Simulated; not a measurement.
Problem. These are the eigenvalues of the occupied orbitals of an atom or ion with whole-number occupations (eV). Calculated with a radial shooting solver on a logarithmic mesh with Libxc functionals: Dirac Kohn-Sham, exchange-only PBE, spin-unpolarised, spherical densities, finite nucleus; Fermi nuclear charge, rms radius of each element as measured or else 0.836 A^(1/3) + 0.57 fm.

1s1/2: -116046.8
2s1/2: -21998.74
2p1/2: -21250.23
2p3/2: -17422.95
3s1/2: -5845.445
3p1/2: -5500.225
3p3/2: -4617.697
3d3/2: -4062.888
3d5/2: -3883.639
4s1/2: -1774.281
4p1/2: -1617.646
4p3/2: -1386.243
4d3/2: -1134.483
4d5/2: -1091.706
4f5/2: -760.9746
4f7/2: -749.7130
5s1/2: -674.0409
5p1/2: -611.0101
5p3/2: -550.2466
5d3/2: -453.4986
5d5/2: -443.1753

Which element is it, and in what charge state? The configuration may be excited. Open shells, if any, fill j = l - 1/2 first.

Solution. Z = 92, uranium, charge +19: U19+ in [Xe] 4f14 5d5. The list shows which subshells hold electrons but not how many an open one holds; the 1s level, -4264.6 hartree, gives Z - s = 92.4 by -(Z - s)^2/2, which with screening and relativity narrows Z to a few neighbours, and the depths of the outer levels then fix element, charge and occupations together.

Run time: the run behind this needed 0.16 s of wall time on one thread (processor not recorded).
